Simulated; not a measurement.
The input (input.yaml):

```yaml
crystal:
  periodic: [false, false, false]
  atoms:
    - { symbol: Ta, position_ang: [0.0, 0.0, 0.0] }
    - { symbol: "N", position_ang: [2.51, 0.0, 0.0] }
    - { symbol: H, position_ang: [3.04, -0.5118, 0.762] }
    - { symbol: H, position_ang: [3.04, 0.5118, -0.762] }
    - { symbol: Cl, position_ang: [0.0, 0.0, 2.47] }
    - { symbol: Cl, position_ang: [0.0, 0.0, -2.47] }
    - { symbol: Cl, position_ang: [-1.235, 2.139, 0.0] }
    - { symbol: F, position_ang: [-0.965, -1.6714, 0.0] }
    - { symbol: O, position_ang: [0.7315, 1.8133, 1.2487] }
    - { symbol: H, position_ang: [1.0209, 1.4979, 2.1636] }
    - { symbol: H, position_ang: [1.9671, 1.1421, 0.7865] }
basis:
  gaussian: { orbitals: def2-SVP }
hamiltonian:
  xc: pbe
relax:
  f_tol: 0.15
  max_steps: 25
  restrain:
    - { distance: [0, 8], at: 3.22, k: 30.0 }
    - { distance: [10, 1], at: 2.26, k: 30.0 }
    - { distance: [0, 1], at: 2.16, k: 30.0 }
    - { distance: [10, 8], at: 1.01, k: 30.0 }
```

Launched with:

```bash
$ dft run input.yaml --threads 4 --pin off --max-ram 5120MiB --backend cpu --events-out ev --progress --plain --runs-dir out
```

Hardware: 4 threads of Intel(R) Xeon(R) 6975P-C (Granite Rapids) (shared host).

Problem. Roughly how long does this run take, and how much memory?

Solution. 21 s, with a peak of 0.24 GiB, for 12 ionic steps.
